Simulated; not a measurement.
Reactions of C8H16, SMILES `C=CCCCCCC`.

Calculated with an electronic-structure code (gas phase, PBE0-D4/def2-TZVP geometries, no zero-point term in ΔE). CBS: MP2 limit from def2 TZ/QZ plus the TZ coupled-cluster correction, frozen cores. This one scheme is used for every species. Functionals use def2-TZVPP. B3LYP here is the variant with VWN-RPA as its local correlation; programs differ in this. Triplets are unrestricted, without spin–orbit coupling. One conformer a species, not always the lowest.

| reaction | CCSD(T)/CBS(def2) (kJ/mol) |
| --- | --- |
| `C=CCCCCCC` → `C=CCCCCC` + `[CH2]` (triplet) | ? |
| `C=CCCCCCC` + `C=CC(=O)O` → `C=CC(=O)OCCCC` + `C=CCC` | 29 |
| `C=CCCCCCC` + `CCS` → `C=CCSCC` + `CCCCC` | -4 |
| `C=CCCCCCC` + HCl → `CCCCCCl` + `C=CC` | 13 |
| `C=CCCCCCC` + H₂S → `CCCCCS` + `C=CC` | 7 |
| `C=CCCCCCC` + `BO` → `BOCCC` + `C=CCCC` | 34 |
| `C=CCCCCCC` + `CC(C)N` → `CCCCNC(C)C` + `C=CCC` | 31 |
| `C=CCCCCCC` + `CCCCCCC` → `C=CCCCCCCCCCC` + `CCC` | ? |
| `C=CCCCCCC` + H₂ → `C=CCC` + `CCCC` | ? |
| `C=CCCCCCC` → `CC1(C)CCCCC1` | -105 |

(1) Fill in the missing values. (An estimate is asked.)

Largest T1 diagnostic: 0.015, for `C=CC(=O)O`.

Results:

(1) The program gave: `C=CCCCCCC` → `C=CCCCCC` + `[CH2]` (triplet): +435.0 kJ/mol; `C=CCCCCCC` + `CCCCCCC` → `C=CCCCCCCCCCC` + `CCC`: +3.5 kJ/mol; `C=CCCCCCC` + H₂ → `C=CCC` + `CCCC`: -60.8 kJ/mol.

Wall-clock times of runs on species here: PBE0-D4/def2-TZVP vibrational analysis (13 runs), 0.15 s to 3.1 min each. They ran on 2 to 4 threads of various AMD EPYC, Arm Neoverse and Intel Xeon processors (where recorded), plus one NVIDIA H100 GPU for one of the runs. Some shared hosts and GPUs; development build.
